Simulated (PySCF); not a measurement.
An unknown is described by computed data only.

Elements present: C, Ge, H and S. Monoisotopic mass: 169.9279 u.

- 13C NMR: chemical shifts (computed TMS as zero) by class: 8.9 (2 C) ppm [GIAO B3LYP/pcSseg-1 (pcSseg-2 on Ge)]
- Triplet: lowest triplet excitation (Tamm–Dancoff): 5.07 eV [TDA PBE0/def2-SVPD]
- Rotational structure: rotational constants A, B, C: 2.249, 1.617, 1.408 GHz [PBE0-D3(BJ)/def2-SVP]
- NMR, other nuclei: isotropic shieldings of nuclei other than C and H, by class: 627 (2 S), 1168 (1 Ge) ppm [GIAO B3LYP/pcSseg-1 (pcSseg-2 on Ge)]
- Polarisability: 100.1 au [PBE0/def2-SVPD]
- 1H NMR: chemical shifts (computed TMS as zero) by class: 0.73 (6 H), 0.46 (2 H) ppm [GIAO B3LYP/pcSseg-1 (pcSseg-2 on Ge)]
- Dipole: 1.53 D [PBE0/def2-SVPD]
- UV, first state: lowest singlet excitation: 5.54 eV (224 nm, f = 0.020) [TDDFT PBE0/def2-SVPD]

Gas-phase values; electronic properties from PySCF, density fitting. Levels stand in brackets. The structure is a single PBE0-D3(BJ)/def2-SVP conformer in the gas phase; no vibrational or solvent corrections. Relativistic effects, spin–orbit coupling among them, are left out although an element past zinc is present. Each NMR value is the plain mean over a class of atoms that symmetry, rotation or inversion makes alike.

Task: Which formula fits the mass and the elements?

Result: C2H8GeS2 (calculated 169.9279). No other formula that holds each of these elements comes within 0.0003 u with a fitting electron parity and a possible valence count.

Task: Give a SMILES that accounts for the data.

Result: 2 carbons fall into 1 class: carbon bonded to Ge and 3 H (8.9 ppm, 2 C). Hydrogen classes from least to most shielded: 6 H on 2 like atoms (carbon bonded to Ge and 3 H) (0.73 ppm), 2 H on 2 like atoms (sulfur bonded to Ge and H) (0.46 ppm). The other shieldings belong to: 627 ppm, sulfur bonded to Ge and H; 1168 ppm, germanium bonded to 2 C and 2 S. The optimised geometry has point group C2 and is an asymmetric top. Structure: Ge(SH)2Me2 (`[CH3][Ge]([CH3])([SH])[SH]`). Computed isomers that give other values at the same levels: `[H][Ge]([H])([S]C)[S]C` (13C chemical shifts (computed TMS as zero) by class: 16.5 (2 C) ppm). The assignments are read from this structure; whether some other isomer fits the data as well wasn't checked. NMR values of atoms bound to Ge lack the spin–orbit term that these neighbours bring.

Wall time of the runs with 13 atoms in the input: B3LYP/pcSseg-1 Ge:pcSseg-2 NMR shielding (2 runs), 19 to 52 s each; TDDFT PBE0/def2-SVPD, 1.7 min; PBE0-D3(BJ)/def2-SVP geometry optimisation, 2.6 min. They ran on one thread of Intel Xeon 6975P-C or Intel Xeon at 2.5 GHz. The times give a sense of scale, and aren't a controlled comparison. The hosts were shared with other jobs, which can slow a run.
